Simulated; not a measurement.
Q: No XXVIII, configuration [Xe] 4f14 5d7 (the NIST ground configuration). Method: Dirac Kohn-Sham, LB94 model potential, spin-unpolarised, spherical densities, finite nucleus; open shells fill j = l - 1/2 first; Fermi nuclear charge, rms radius 5.9 fm (estimated from 0.836 A^(1/3) + 0.57 fm); computed with a radial shooting solver on a logarithmic mesh with Libxc functionals. Some entries of the table are withheld. Estimate them.

orbital  occ.  eigenvalue (eV)  <r> (bohr)
1s1/2       2        -150661.6     0.01161
2s1/2       2        -29937.75     0.04776
2p1/2       2        -29071.03     0.03794
2p3/2       4        -22538.88     0.04965
3s1/2       2        -8354.257      0.1251
3p1/2       2        -7940.954      0.1166
3p3/2       4        -6395.174      0.1374
3d3/2       4        -5738.475      0.1177
3d5/2       6        -5446.051      0.1236
4s1/2       2        -2778.204      0.2691
4p1/2       2        -2583.236      0.2653
4p3/2       4        -2157.774      0.3042
4d3/2       4        -1847.715      0.2967
4d5/2       6        -1772.525      0.3075
4f5/2       6              (1)      0.2875
4f7/2       8              (2)      0.2926
5s1/2       2        -1168.805      0.5274
5p1/2       2              (3)      0.5371
5p3/2       4              (4)      0.6039
5d3/2       4        -828.1183      0.6306
5d5/2       3        -806.8872      0.6484
6s1/2       0        -644.2838      0.9174
6p1/2       0        -605.7312      0.9435
6p3/2       0        -554.4576       1.028

A: 
(1) 4f5/2 eigenvalue (eV): -1366.422
(2) 4f7/2 eigenvalue (eV): -1344.888
(3) 5p1/2 eigenvalue (eV): -1084.328
(4) 5p3/2 eigenvalue (eV): -957.4650

The calculation behind this took 0.16 s of wall time on one thread (processor not recorded).
